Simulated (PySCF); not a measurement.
Isomers of C7H13P, mass 128.075 u with the commonest isotopes. Theory: PBE0/pcSseg-1 in PySCF (dipole) on a GFN2-xTB geometry, gas phase. One conformer each, none proved a minimum here; rigid rotors.

**Question.** Order these by dipole moment, largest first.
A. `[CH:1]#[C:2][PH:3][CH2:4][C:5]([CH3:6])([CH3:7])[CH3:8]` with C2–P3–C4–C5 179°
B. `[CH3:1][CH:2]=[C:3]=[P:4][CH2:5][CH:6]([CH3:7])[CH3:8]` with C3–P4–C5–C6 89°, P4–C5–C6–C7 62°
C. `[CH2:1]=[CH:2][P@@:3](=[CH2:4])([CH3:5])/[CH:6]=[CH:7]\[CH3:8]` with C1–C2–P3–C4 -17°, C2–P3–C6–C7 61°
D. `[CH3:1][C:2]#[C:3][PH:4][CH2:5][CH:6]([CH3:7])[CH3:8]` with C3–P4–C5–C6 -92°, P4–C5–C6–C7 60°
E. `[CH2:1]=[CH:2][CH2:3][P:4]([CH3:5])[C:6](=[CH2:7])[CH3:8]` with C1–C2–C3–P4 98°, C2–C3–P4–C5 65°, C3–P4–C6–C7 -120°
F. `[CH3:1]/[CH:2]=[CH:3]/[P:4]=[CH:5]/[CH:6]([CH3:7])[CH3:8]` with C2–C3–P4–C5 180°, P4–C5–C6–C7 -119°

**Answer.** C (3.05 D), B (1.74 D), D (1.58 D), A (1.40 D), F (1.19 D), E (1.07 D).

**Question.** Order these by radius of gyration √(Σ m r²/M), largest first.
A. `[CH3:1][C:2]#[C:3][PH:4][CH2:5][CH:6]([CH3:7])[CH3:8]` with C3–P4–C5–C6 -92°, P4–C5–C6–C7 60°
B. `[CH:1]#[C:2][PH:3][CH2:4][C:5]([CH3:6])([CH3:7])[CH3:8]` with C2–P3–C4–C5 179°
C. `[CH3:1][CH:2]=[C:3]=[P:4][CH2:5][CH:6]([CH3:7])[CH3:8]` with C3–P4–C5–C6 89°, P4–C5–C6–C7 62°
D. `[CH2:1]=[CH:2][P@@:3](=[CH2:4])([CH3:5])/[CH:6]=[CH:7]\[CH3:8]` with C1–C2–P3–C4 -17°, C2–P3–C6–C7 61°
E. `[CH3:1]/[CH:2]=[CH:3]\[P:4]1[C@@H:5]([CH3:6])[C@@H:7]1[CH3:8]` with C2–C3–P4–C5 150°
F. `[CH3:1]/[CH:2]=[CH:3]/[P:4]=[CH:5]/[CH:6]([CH3:7])[CH3:8]` with C2–C3–P4–C5 180°, P4–C5–C6–C7 -119°
G. `[CH3:1][C:2]1=[CH:3][P:4]1[CH2:5][CH:6]([CH3:7])[CH3:8]` with C3–P4–C5–C6 -153°, P4–C5–C6–C7 65°

**Answer.** F (2.672 Å), C (2.413 Å), A (2.352 Å), B (2.299 Å), G (2.226 Å), E (2.146 Å), D (2.031 Å).

**Question.** Order these by rotational constant C, smallest first.
A. `[CH3:1][C:2]1=[CH:3][P:4]1[CH2:5][CH:6]([CH3:7])[CH3:8]` with C3–P4–C5–C6 -153°, P4–C5–C6–C7 65°
B. `[CH3:1]/[CH:2]=[CH:3]\[P:4]1[C@@H:5]([CH3:6])[C@@H:7]1[CH3:8]` with C2–C3–P4–C5 150°
C. `[CH2:1]=[CH:2][P@@:3](=[CH2:4])([CH3:5])/[CH:6]=[CH:7]\[CH3:8]` with C1–C2–P3–C4 -17°, C2–P3–C6–C7 61°
D. `[CH3:1]/[CH:2]=[CH:3]/[P:4]=[CH:5]/[CH:6]([CH3:7])[CH3:8]` with C2–C3–P4–C5 180°, P4–C5–C6–C7 -119°
E. `[CH3:1][C:2]#[C:3][PH:4][CH2:5][CH:6]([CH3:7])[CH3:8]` with C3–P4–C5–C6 -92°, P4–C5–C6–C7 60°
F. `[CH:1]#[C:2][PH:3][CH2:4][C:5]([CH3:6])([CH3:7])[CH3:8]` with C2–P3–C4–C5 179°

**Answer.** D (583.7 MHz), E (750.5 MHz), F (816.4 MHz), A (854.6 MHz), B (932.5 MHz), C (1116 MHz).

| SMILES | point group | Ia (u·Å²) | Ib (u·Å²) | Ic (u·Å²) | κ | μa (D) | μb (D) | μc (D) |
| --- | --- | --- | --- | --- | --- | --- | --- | --- |
| C=C[P@@](=C)(C)/C=C\C | C1 | 243.53 | 360.84 | 452.68 | -0.41 | 1.90 | 0.01 | 2.38 |
| C#CPCC(C)(C)C | C1 | 148.70 | 586.67 | 619.01 | -0.97 | 0.94 | 0.86 | 0.58 |
| C/C=C\P1[C@@H](C)[C@@H]1C | C1 | 164.21 | 473.43 | 541.94 | -0.87 | 0.14 | 1.20 | 0.72 |
| CC#CPCC(C)C | C1 | 178.38 | 565.38 | 673.42 | -0.86 | 0.55 | 1.01 | 1.08 |
| CC1=CP1CC(C)C | C1 | 173.98 | 503.58 | 591.34 | -0.85 | 0.31 | 1.09 | 1.27 |
| C/C=C/P=C/C(C)C | Cs | 104.15 | 859.33 | 865.82 | -1.00 | 0.44 | 0.01 | 1.11 |
| C=CCP(C)C(=C)C | C1 | 174.02 | 485.69 | 595.33 | -0.81 | 0.18 | 0.03 | 1.06 |
| CC=C=PCC(C)C | C1 | 197.45 | 607.88 | 685.82 | -0.90 | 0.19 | 1.68 | 0.41 |

Run times: 8 timed runs behind this (PBE0/pcSseg-1 NMR shielding; inputs of 21 atoms) needed 29 s to 2.3 min of wall time each (median 76 s), on one thread of various Arm Neoverse and Intel Xeon processors (where recorded). Some hosts were shared with other jobs.
